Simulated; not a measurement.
All-electron atom: the platinum ion Pt4+ in [Kr] 4d10 4f14 5p6 5d6 5f2 (not the ground configuration).

All-electron calculation, Dirac Kohn-Sham, BP86, spin-unpolarised, spherical densities, point nucleus; open shells fill j = l - 1/2 first. Program: a radial shooting solver on a logarithmic mesh with Libxc functionals.

Energy parts (eV):
total: -501635.29
kinetic: 574115.44
electron-nucleus: -1256313.59
Hartree: 190263.18
exchange-correlation: -9700.30

Orbitals (lengths in bohr, moments of r in powers of bohr; r(90%) holds 90 % of the orbital's charge):
orbital,occ.,eigenvalue (eV),r(90%),<r^4>
1s1/2,2,-78400.30,0.0313,4.515e-07
2s1/2,2,-13822.62,0.112,0.00006612
2p1/2,2,-13250.10,0.0984,0.00003942
2p3/2,4,-11520.06,0.110,0.00006031
3s1/2,2,-3302.420,0.274,0.002412
3p1/2,2,-3045.691,0.266,0.002109
3p3/2,4,-2665.365,0.288,0.002886
3d3/2,4,-2238.425,0.261,0.001923
3d5/2,6,-2156.468,0.267,0.002114
4s1/2,2,-766.8367,0.595,0.05465
4p1/2,2,-657.9286,0.607,0.05861
4p3/2,4,-567.3116,0.655,0.07954
4d3/2,4,-389.0376,0.689,0.09602
4d5/2,6,-372.1662,0.705,0.1053
4f5/2,6,-144.1661,0.814,0.1956
4f7/2,8,-140.6679,0.825,0.2064
5p1/2,2,-133.4579,1.43,1.828
5p3/2,4,-116.9004,1.55,2.509
5d3/2,4,-66.0244,1.94,6.116
5d5/2,2,-63.8814,1.99,6.729
5f5/2,2,-22.7172,3.94,97.94
5f7/2,0,-22.6034,3.97,100.6

The highest occupied level is 5f5/2 at -22.717 eV. The density falls to 0.001 e/bohr^3 at r = 4.13 bohr.

The calculation behind this needed 0.2 s of wall time on one thread (processor not recorded).
